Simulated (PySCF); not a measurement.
C₅H₇F, SMILES CC1=C(F)CC1.

Geometry optimised at PBE0-D3(BJ)/def2-SVP. This is a generated structure with no PubChem entry under its InChIKey; it may be hypothetical.

Two levels are set side by side: TDDFT-PBE/def2-SVPD (PySCF) and TDDFT-M06-2X/def2-SVPD (PySCF). Vertical, same geometry. The lowest singlet is HOMO→LUMO+1 100 % with PBE and HOMO→LUMO 91 % with the other functional; states are paired by order. Differences are taken from unrounded values.

```csv
quantity,TDDFT-M06-2X,TDDFT-PBE,TDDFT-PBE minus TDDFT-M06-2X
lowest singlet excitation (eV),6.34,5.63,-0.71
lowest triplet excitation (TDA) (eV),4.78,4.47,-0.31
first bright state (f over 0.05) (eV),7.29,6.87,-0.42
its oscillator strength,0.33,0.31,-0.02
```

A lower first singlet is the usual sign of a functional without exact exchange. Differences between two approximate levels are no errors against the true value.

Rough cost on one machine, each run with all the roots and properties that it gave: TDDFT-M06-2X against TDDFT-PBE about 20 times.
